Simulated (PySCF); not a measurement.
## (MeGaSe)3 ring: computed shieldings and shifts

(MeGaSe)3 ring, C3H9Ga3Se3, point group C1.

Bonds: Ga1-C2, Ga1-Se3, Ga1-Se9, Se3-Ga4, Ga4-C5, Ga4-Se6, Se6-Ga7, Ga7-C8, Ga7-Se9. C2 carries H10, H11, H12; C5 carries H13, H14, H15; C8 carries H16, H17, H18.

GIAO calculations in PySCF 2.14.0 with density-fitted response routines on the PBE0-D3(BJ)/def2-SVP structure: isolated species, non-relativistic, equivalent atoms averaged; basis pcSseg-1 (pcSseg-2 on Ga).

Task: Give the isotropic shieldings (ppm) with B3LYP, PBE, PBE0.

Result: 
```tsv
atoms	environment	B3LYP	PBE	PBE0
Se3/Se6/Se9	selenium bonded to 2 Ga	1810	1758	1919
Ga1/Ga4/Ga7	Ga bonded to C, 2 Se	1080	1056	1134
C2/C5/C8	carbon bonded to Ga, 3 H	171.3	170.5	177.6
H10/H11/H12/H13/H14/H15/H16/H17/H18	hydrogen on a carbon bonded to Ga	30.75	30.46	30.64
HOMO–LUMO gap (eV)	–	5.51	4.17	5.96
```

Task: And the chemical shifts, against references computed in the same way?

Result: 
```json
{"atoms": "Se3/Se6/Se9", "nucleus, reference": "⁷⁷Se, Me2Se", "B3LYP": "-130", "PBE": "-89", "PBE0": "-149"}
{"atoms": "Ga1/Ga4/Ga7", "nucleus, reference": "⁷¹Ga, [Ga(H2O)6]3+", "B3LYP": "719", "PBE": "692", "PBE0": "683"}
{"atoms": "C2/C5/C8", "nucleus, reference": "¹³C, TMS", "B3LYP": "8.0", "PBE": "9.6", "PBE0": "6.8"}
{"atoms": "H10/H11/H12/H13/H14/H15/H16/H17/H18", "nucleus, reference": "¹H, TMS", "B3LYP": "0.63", "PBE": "0.73", "PBE0": "0.63"}
```

Task: Which part of the shielding of Se3/Se6/Se9 depends on the functional?

Result: Diamagnetic: B3LYP 3002, PBE 3002, PBE0 3002 ppm; paramagnetic: B3LYP -1193, PBE -1244, PBE0 -1083 ppm. The diamagnetic part, set mainly by inner electrons, hardly moves; the paramagnetic part goes with low-lying magnetically allowed excitations and carries the spread.

Task: What couplings does PBE/pcJ-1 (pcSseg-1 on Ga, pcSseg-1 on Se) (without the spin–dipole term) give?

Result: ¹J(C2,H10) = 125.9, ²J(H10,H11) = -11.3 Hz (averaged over equivalent pairs; isotopes ¹³C, ¹H).

Relativistic effects, spin–orbit coupling among them, are left out; they matter for Ga, Se and for the light atoms bonded to it.

Time and hardware: 4 timed runs behind this (inputs of 18 atoms) took 61 s to 1.8 min of wall time each, on 2 threads of AMD EPYC 9R45. For example: PBE/pcSseg-1 Ga:pcSseg-2 NMR shielding, 83 s; B3LYP/pcSseg-1 Ga:pcSseg-2 NMR shielding, 83 s; PBE0/pcSseg-1 Ga:pcSseg-2 NMR shielding, 1.8 min. Each time covers all that its run computed. The hosts were shared with other jobs, which can slow a run.
